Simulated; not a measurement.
C₈H₂₀O₂Si⁺, that is SiMe2(OiPr)2 with one electron fewer. The state is a doublet with charge 1. Geometry r2SCAN-D4/def2-SVP, that of the neutral singlet; atoms count from 1.

```xyz
31

Si   -0.972    0.401    0.124
C    -1.792    1.734   -0.894
H    -2.878    1.550   -0.946
H    -1.407    1.739   -1.926
H    -1.646    2.739   -0.465
C    -1.585    0.410    1.888
H    -2.655    0.147    1.929
H    -1.461    1.398    2.361
H    -1.035   -0.325    2.496
O     0.696    0.543    0.089
C     1.482    1.704   -0.141
C     2.876    1.244   -0.536
C     1.494    2.592    1.097
H     1.047    2.279   -0.985
H     3.326    0.665    0.286
H     3.528    2.102   -0.761
H     2.826    0.596   -1.423
H     0.479    2.940    1.346
H     1.884    2.028    1.960
H     2.127    3.481    0.944
O    -1.329   -1.062   -0.584
C    -0.454   -2.171   -0.772
C    -1.204   -3.199   -1.602
C     0.014   -2.729    0.566
H     0.436   -1.827   -1.336
H    -2.093   -3.551   -1.053
H    -0.564   -4.066   -1.829
H    -1.542   -2.751   -2.548
H     0.597   -1.973    1.116
H    -0.852   -3.027    1.179
H     0.657   -3.612    0.420
```

Single mean-field runs in def2-TZVP are fitted with def2-universal-jkfit.

Problem. Estimate the Mulliken populations of the heavy atoms from the PBE0/def2-TZVP orbitals of the program.

Solution. 
```csv
atom,charge (e),spin (α − β)
Si1,0.43,-0.03
C2,-0.43,0.13
C6,-0.39,0.20
O10,-0.23,0.20
C11,0.02,0.00
C12,-0.35,0.00
C13,-0.36,0.03
O21,-0.19,0.31
C22,0.05,0.01
C23,-0.34,0.00
C24,-0.40,0.07
```
Mulliken values depend strongly on the basis.

Problem. Where does the spin sit?

Solution. Summed by element: Si -0.03, C 0.44, H 0.08, O 0.51, of 1 unpaired in all. Largest on single atoms: O21 0.31, O10 0.20, C6 0.20.

Problem. And the Mayer bond orders between heavy atoms (over 0.3)?

Solution. Si1–C2 0.98 (1.87 Å); Si1–C6 0.93 (1.87 Å); Si1–O10 1.11 (1.67 Å); Si1–O21 1.13 (1.66 Å); O10–C11 0.89 (1.42 Å); C11–C12 1.02 (1.52 Å); C11–C13 0.98 (1.52 Å); O21–C22 0.91 (1.43 Å); C22–C23 1.02 (1.52 Å); C22–C24 0.94 (1.52 Å).
